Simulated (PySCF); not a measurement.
Geometry:
```csv
atom,x (Å),y (Å),z (Å)
Zr1,-0.112,-0.311,-1.282
N2,-0.747,-1.066,0.878
C3,-1.211,0.214,0.839
C4,-0.148,1.141,0.862
C5,1.032,0.371,0.939
C6,0.612,-0.975,0.955
H7,-2.280,0.421,0.772
H8,-0.224,2.226,0.806
H9,2.058,0.735,0.953
H10,1.233,-1.872,0.993
Cl11,2.088,-0.320,-2.106
Cl12,-1.138,1.539,-2.298
Cl13,-1.133,-2.155,-2.289
```

How the numbers were obtained: geometry from PBE0-D3(BJ)/def2-SVP, GIAO KT2/pcSseg-1 (def2-TZVP on Zr) shieldings, in PySCF (rapidly exchanging positions averaged, scalar relativity only through the core potential, no solvent, single conformer).

Chemical shifts δ = σref − σ; $^{13}$C, $^{1}$H against TMS; $^{15}$N vs NH3; $^{35}$Cl vs HCl, all at this level.

| atoms | nucleus | count | δ (ppm) |
| --- | --- | --- | --- |
| N2 | $^{15}$N | 1 | ? |
| H7/H10 | $^{1}$H | 2 | 7.40 |
| C4/C5 | $^{13}$C | 2 | 122.2 |
| C3/C6 | $^{13}$C | 2 | 128.3 |
| H8/H9 | $^{1}$H | 2 | 7.06 |
| Cl11/Cl12/Cl13 | $^{35}$Cl | 3 | ? |

Estimate the values marked ?.

## Answers


- N2: 293.4 ppm, nitrogen bonded to 2 C, Zr
- Cl11/Cl12/Cl13: 543 ppm, chlorine bonded to Zr

Zr is described by an effective core potential, so it has no shielding of its own here; spin–orbit effects on the atoms bonded to it, which can be large, are absent, and the values of these neighbours are rough. Shifts are as computed, not scaled to solution data. Of 1211 compounds with measured shifts, 218 miss one by over three times the rms of a fit or turn the order of signals round; such compounds aren't used in these exercises. The averaged Cl atoms aren't alike in the static structure (σ from 356 to 422 ppm); the average presumes fast exchange among these sites. Experimental scales use liquid or dissolved standards, which lie at an offset from isolated NH3 (liquid NH3: subtract about 20 ppm). Unscaled 15N shifts of sp2 nitrogen come out 20 to 40 ppm too high even then.

Cost: the KT2/pcSseg-1 Zr:def2-TZVP NMR shielding run behind this (13 atoms in its input) took 2.9 min of wall time on one thread of Intel Xeon at 2.5 GHz, with a peak memory of 1.3 GiB. The host was shared, so the time is rough.
